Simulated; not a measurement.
Reactions of Cl₂FH₃SSi₂ (`F[SiH](Cl)S[SiH2]Cl`).

Program: an electronic-structure code. Geometries: PBE0-D4/def2-TZVP. ΔE: electronic, gas phase. CCSD(T)/CBS is the MP2 limit (def2-TZVPP, def2-QZVPP) plus CCSD(T) − MP2 in def2-TZVPP, frozen cores. This one scheme is used for every species. Functionals use def2-TZVPP. For Br, Ge, Se outer-core shells are correlated without core-valence functions, which leaves a few kJ/mol of doubt a bond. Scalar relativity is left out up to krypton. One conformer a species, not always the lowest.

```json
{"reaction": "`F[SiH](Cl)S[SiH2]Cl` + `CC[SiH3]` → `[SiH3]C[SiH2]Cl` + `CS[SiH](F)Cl`", "CCSD(T)/CBS(def2) (kJ/mol)": "50"}
{"reaction": "`F[SiH](Cl)S[SiH2]Cl` + `F[SiH](F)F` → `F[SiH](F)Cl` + `F[SiH](F)S[SiH2]Cl`", "CCSD(T)/CBS(def2) (kJ/mol)": "6"}
{"reaction": "`F[SiH](Cl)S[SiH2]Cl` + `C=C[SiH2]BN` → `C=C[SiH](F)S[SiH2]Cl` + `NB[SiH2]Cl`", "CCSD(T)/CBS(def2) (kJ/mol)": "?"}
{"reaction": "`F[SiH](Cl)S[SiH2]Cl` + `C1=NCO1` → `Cl[SiH2]S[SiH2]Cl` + `FC1=NCO1`", "CCSD(T)/CBS(def2) (kJ/mol)": "191"}
{"reaction": "`F[SiH](Cl)S[SiH2]Cl` + `C=C[N]([GeH3])[SiH2]Cl` → `C=CN([SiH2]Cl)[SiH2]Cl` + `F[SiH](Cl)[S][GeH3]`", "CCSD(T)/CBS(def2) (kJ/mol)": "-36"}
{"reaction": "`F[SiH](Cl)S[SiH2]Cl` + `[SiH3]C1BN1` → `F[SiH2]S[SiH2]Cl` + `Cl[SiH2]C1BN1`", "CCSD(T)/CBS(def2) (kJ/mol)": "?"}
{"reaction": "`F[SiH](Cl)S[SiH2]Cl` + `CCCC` → `CCC[SiH2]Cl` + `CS[SiH](F)Cl`", "CCSD(T)/CBS(def2) (kJ/mol)": "?"}
{"reaction": "`F[SiH](Cl)S[SiH2]Cl` + `[GeH3][Br]` → `Cl[SiH2]Br` + `F[SiH](Cl)[S][GeH3]`", "CCSD(T)/CBS(def2) (kJ/mol)": "-6"}
{"reaction": "`F[SiH](Cl)S[SiH2]Cl` + `C[Se][Al]([F])[Cl]` → `Cl[SiH2]S[SiH](Cl)Cl` + `C[Se][Al]([F])[F]`", "CCSD(T)/CBS(def2) (kJ/mol)": "24"}
{"reaction": "`F[SiH](Cl)S[SiH2]Cl` + `C=C` → `C=C[SiH](F)S[SiH2]Cl` + HCl", "CCSD(T)/CBS(def2) (kJ/mol)": "84"}
```

Problem. Fill in the missing values. (Best estimate.)

Solution. Computed: `F[SiH](Cl)S[SiH2]Cl` + `C=C[SiH2]BN` → `C=C[SiH](F)S[SiH2]Cl` + `NB[SiH2]Cl`: -13.4 kJ/mol; `F[SiH](Cl)S[SiH2]Cl` + `[SiH3]C1BN1` → `F[SiH2]S[SiH2]Cl` + `Cl[SiH2]C1BN1`: -3.2 kJ/mol; `F[SiH](Cl)S[SiH2]Cl` + `CCCC` → `CCC[SiH2]Cl` + `CS[SiH](F)Cl`: +72.0 kJ/mol.

Largest T1 diagnostic: 0.015, for `C1=NCO1`.

Wall times of runs on species here (2 to 14 atoms): PBE0-D4/def2-TZVPP single point (28 runs), 0.2 to 9 s each on 2 to 4 threads, plus one NVIDIA H100 GPU for 5 of the runs; MP2/def2-QZVPP single point (26 runs), 3.1 to 37 s each on 2 to 4 threads, plus one NVIDIA H100 GPU for 8 of the runs; CCSD(T)/def2-TZVPP single point (27 runs), 0.25 s to 13 min each on 2 to 4 threads, plus one NVIDIA H100 GPU for 8 of the runs; PBE0-D4/def2-TZVP vibrational analysis (19 runs), 1.5 s to 3.5 min each on 2 to 4 threads, plus one NVIDIA H100 GPU for one of the runs. They ran on various AMD EPYC, Arm Neoverse and Intel Xeon processors (where recorded). Some hosts and some GPUs were shared with other jobs. The program was a development build.
